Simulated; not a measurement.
Values are calculated unless marked as measured or tabulated.
Q: Isoelectronic series with 59 electrons, each ion in its NIST ground configuration. Level of theory: scalar-relativistic Kohn-Sham, r2SCAN, spin-unpolarised, spherical densities, finite nucleus; meta-GGA in the generalised Kohn-Sham scheme; Fermi nuclear charge, rms radius of each element as measured or else 0.836 A^(1/3) + 0.57 fm (a radial shooting solver on a logarithmic mesh with Libxc functionals). Total energies (hartree) and orbital eigenvalues (hartree):

ion,configuration,E (hartree),4f,4d,4p,4s
Pr,[Xe] 4f3 6s2,-9237.9077,-0.03358,-4.14074,-8.08232,-10.82906
Gd5+,[Kr] 4d10 4f6 5s2 5p5,-11265.6766,-2.55847,-7.83479,-12.68320,-16.17181
Tm10+,[Kr] 4d10 4f11 5s2,-13537.1391,-6.29731,-12.75909,-18.58732,-22.94725
W15+,[Kr] 4d10 4f11 5s2,-16063.7319,-12.79205,-20.64427,-27.66538,-33.17259
Au20+,[Kr] 4d10 4f12 5s1,-18853.2155,-20.60029,-29.86605,-38.21070,-45.13013
Po25+,[Kr] 4d10 4f13,-21920.7106,-29.89179,-40.63331,-50.46462,-59.14548
Ac30+,[Kr] 4d10 4f13,-25278.2160,-41.27237,-53.52821,-65.04866,-75.97552
Es40+,[Kr] 4d10 4f13,-32947.4437,-68.86901,-84.33550,-99.90252,-117.2448

Estimate the row of Pu35+ ([Kr] 4d10 4f13).

A: E (hartree) -28945.2114; 4f -54.26993; 4d -68.09619; 4p -81.51768; 4s -95.27320.

Cost: 9 timed runs behind this took 0.09 to 0.2 s of wall time each (median 0.11 s), on one thread (processor not recorded).
